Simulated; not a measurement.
`CB[Te]C` + `[NH2][ZnH]` → `C[NH][ZnH]` + `CB[TeH]`  (substitution at a C–Te bond)

Program: an electronic-structure code. Geometries: PBE0-D4/def2-TZVP. ΔE: electronic, gas phase. CBS: MP2 limit from def2 TZ/QZ plus the TZ coupled-cluster correction, frozen cores. Elements past krypton have def2 core potentials. For Te outer-core shells are correlated without core-valence functions, which leaves a few kJ/mol of doubt a bond. Scalar relativity is left out up to krypton. Each species was taken in one conformer, which may not be the lowest.

```csv
species,HF/CBS(def2) energy (Eh)
`CB[Te]C`,-371.55278
`[NH2][ZnH]`,-1834.06073
`C[NH][ZnH]`,-1873.09487
`CB[TeH]`,-332.50271
```

Work out ΔE.

ΔE = (-1873.09487) + (-332.50271) − (-371.55278) − (-1834.06073) = 0.01593 Eh = +0.43 eV. CCSD(T)/CBS gives +0.63 eV.

Largest T1 diagnostic among the species: 0.016.

In def2-TZVPP, CCSD(T) changes the Hartree–Fock value by +0.14 eV (the triples alone add +0.03 eV) and MP2 changes it by +0.22 eV. The D4 term adds +0.04 eV with B3LYP and +0.02 eV with PBE0; it sums over pairs of atoms, weighted by their polarisabilities, and B3LYP, whose exchange is more repulsive, gets the larger term.

B3LYP here is the variant with VWN-RPA as its local correlation; programs differ in this.

Wall times of runs on species here (5 to 11 atoms): PBE0-D4/def2-TZVPP single point (4 runs), 1.3 to 2.7 s each; CCSD(T)/def2-TZVPP single point (2 runs), 32 s to 3 min each. They ran on 2 to 4 threads of various Arm Neoverse and Intel Xeon processors (where recorded). Some hosts were shared, and the program was a development build.
